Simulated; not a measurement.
The structure below was handed to an optimiser as a first guess. [TiH3]+, start shape: T-shaped.

```xyz
4

Ti    -0.4848     0.0000     0.0000
H     -0.4848     0.0000     1.9393
H     -0.4848     0.0000    -1.9393
H      1.4545     0.0000     0.0000
```
Charge +1, spin multiplicity 1.

Method: frozen-core CCSD(T)/def2-TZVP, restricted as run.

After 7 energy evaluations the energy has fallen by 49.2 kcal/mol and the intended bonds are there, in a shape that is trigonal planar. The end point (D3h): first-order saddle, 588i cm⁻¹. The lowest imaginary mode moves mainly H2, H3, H4.
Displaced along the imaginary mode, the structure relaxes by a further 9.93 kcal/mol and now the bonds are those of the previous point, in a shape that is pyramidal, angles summing to 244° (now against before: sorted bond angles differing by up to 39°). The end point (C3v): minimum.

Final distances Ti1–H2 1.655 Å, Ti1–H3 1.655 Å, Ti1–H4 1.655 Å; angles at Ti1 81, 81, 81°.

The log notes that the restricted HF determinant, a minimum among restricted ones, is lowered by spin polarisation, as is common in HF with low-lying triplets, stretched bonds or diradicals. Frozen core orbitals: 5, fewer than the noble-gas cores hold. The multiplicity was held at 1; other spin states were not compared, and one may lie lower. Bonds are judged by distance (1.2 times the sum of covalent radii, 1.32 for bridging hydrogen, 1.5 where pieces are held stiffly; atoms across a flat four-ring of two O, N, S or halogen bridges, and doubly bridged s-block atoms, are not joined).
